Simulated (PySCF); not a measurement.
Al(H)3(SH2) (AlH5S), SMILES S.[AlH3] (of its parts, which are bonded in the computed structure), neutral, multiplicity 1.

Geometry: PBE0-D3(BJ)/def2-TZVP.

Computed with HF/def2-TZVPD (PySCF).

Isolated molecule, no solvent.

total energy: -642.36198 hartree
point group: Cs
highest occupied level: -10.96 eV
lowest empty level: 0.94 eV
orbital gap: 11.90 eV
dipole moment: 0.781 e·Å
quadrupole, principal values (traceless, Buckingham form, about the centre of nuclear charge): -4.05, -0.11, 4.16 D·Å
mean static polarisability: 53.6 bohr³ (7.95 Å³)
polarisability, principal values: 50.3, 51.1, 59.5 bohr³
